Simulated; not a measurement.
Reactions of C₂H₇FInN, SMILES `[CH3][In]([NH2])[CH2]F`.

Program: an electronic-structure code. Geometries: PBE0-D4/def2-TZVP. ΔE: electronic, gas phase. CCSD(T)/CBS is the MP2 limit (def2-TZVPP, def2-QZVPP) plus CCSD(T) − MP2 in def2-TZVPP, frozen cores. This one scheme is used for every species. DFT in def2-TZVPP. Elements past krypton have def2 core potentials. For Br, Ga, Ge, In, Te outer-core shells are correlated without core-valence functions, which leaves a few kJ/mol of doubt a bond. Scalar relativity is left out up to krypton. Each species was taken in one conformer, which may not be the lowest.

```
                                                                                 reaction  PBE-D4 (kJ/mol)  r2SCAN-D4 (kJ/mol)  PBE0-D4 (kJ/mol)  ωB97X-V (kJ/mol)  CCSD(T)/CBS(def2) (kJ/mol)
`[CH3][In]([NH2])[CH2]F` + `[CH3][GaH][Cl]` → `[CH3][In]([NH2])[Cl]` + `[CH3][GaH][CH2]F`               -5                  -7                -7                -7                          -9
                `[CH3][In]([NH2])[CH2]F` + `C#CCOC` → `[CH3][In]([CH3])[NH2]` + `C#CCOCF`              -70                 -76               -73               -73                         -75
                           `[CH3][In]([NH2])[CH2]F` + H₂O → `[CH3][In]([NH2])[OH]` + `CF`              -66                 -73               -66               -73                         -73
        `[CH3][In]([NH2])[CH2]F` + `O[SiH](O)Br` → `[CH3][In]([NH2])[Br]` + `O[SiH](O)CF`              -58                 -65               -64               -66                         -65
      `[CH3][In]([NH2])[CH2]F` + `[GeH3][TeH]` → `[CH3][In]([NH2])[TeH]` + `F[CH2][GeH3]`              -69                 -75               -73               -72                         -79
      `[CH3][In]([NH2])[CH2]F` + `CC[SiH2][TeH]` → `[CH3][In]([NH2])[SiH2][TeH]` + `CCCF`              -63                 -63               -66               -59                         -61
```

Largest T1 diagnostic: 0.015, for `[CH3][In]([NH2])[OH]`.

Wall-clock times of runs on species here (3 to 13 atoms): PBE-D4/def2-TZVPP single point (19 runs), 0.25 to 12 s each on 2 to 4 threads, plus one NVIDIA H100 GPU for one of the runs; PBE0-D4/def2-TZVP vibrational analysis (14 runs), 0.8 s to 2.6 min each on 2 to 4 threads, plus one NVIDIA H100 GPU for 2 of the runs. They ran on various AMD EPYC, Arm Neoverse and Intel Xeon processors (where recorded). Some hosts and some GPUs were shared with other jobs. The program was a development build.
